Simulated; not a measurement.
Start from `OC1([SiH3])CC1` and change one atom or group to get `O=CC1(O)CC1`.

PBE0-D4/def2-TZVP geometries, multiplicity 1. Each molecule was computed in one conformer, which needn't be the lowest.

```json
{"property": "HOMO energy (PBE/def2-TZVPP) / eV", "`OC1([SiH3])CC1`": "-5.97"}
{"property": "size of the dipole moment (PBE/def2-TZVPP) / D", "`OC1([SiH3])CC1`": "1.21"}
{"property": "HOMO energy (B3LYP/def2-TZVPP) / eV", "`OC1([SiH3])CC1`": "-7.15"}
{"property": "size of the dipole moment (ωB97M-V/def2-TZVPP) / D", "`OC1([SiH3])CC1`": "1.26"}
{"property": "HOMO energy (ωB97M-V/def2-TZVPP) / eV", "`OC1([SiH3])CC1`": "-9.67"}
{"property": "HOMO–LUMO gap (PBE/def2-TZVPP) / eV", "`OC1([SiH3])CC1`": "5.67"}
```

Task: Give the same properties after the change, and the shifts. (An estimate is asked.)

Result: Computed: 
```tsv
property	`O=CC1(O)CC1`	shift
HOMO energy (PBE/def2-TZVPP) / eV	-6.07	-0.10
size of the dipole moment (PBE/def2-TZVPP) / D	2.48	1.27
HOMO energy (B3LYP/def2-TZVPP) / eV	-7.26	-0.11
size of the dipole moment (ωB97M-V/def2-TZVPP) / D	2.58	1.32
HOMO energy (ωB97M-V/def2-TZVPP) / eV	-9.76	-0.09
HOMO–LUMO gap (PBE/def2-TZVPP) / eV	4.02	-1.65
```

With PBE0 the HOMO falls by 0.11 eV and the LUMO falls by 1.50 eV, so the gap narrows by about 1.39 eV. PBE moves the HOMO by -0.10 eV and ωB97M-V by -0.09 eV. Dipoles are sizes alone; their direction can turn.

B3LYP here is the variant with VWN-RPA as its local correlation; programs differ in this.

Positive LUMOs are unbound, so they and the gaps depend on the basis.

Wall-clock times of runs on species here (12 to 13 atoms): PBE0-D4/def2-TZVPP single point (2 runs), 2.2 to 5.5 s each; wB97M-V/def2-TZVPP single point (2 runs), 7.5 to 10 s each; PBE0-D4/def2-TZVP relaxation (2 runs), 18 to 30 s each. They ran on 4 threads of Intel Xeon Platinum 8488C. The hosts were shared, and the program was a development build.
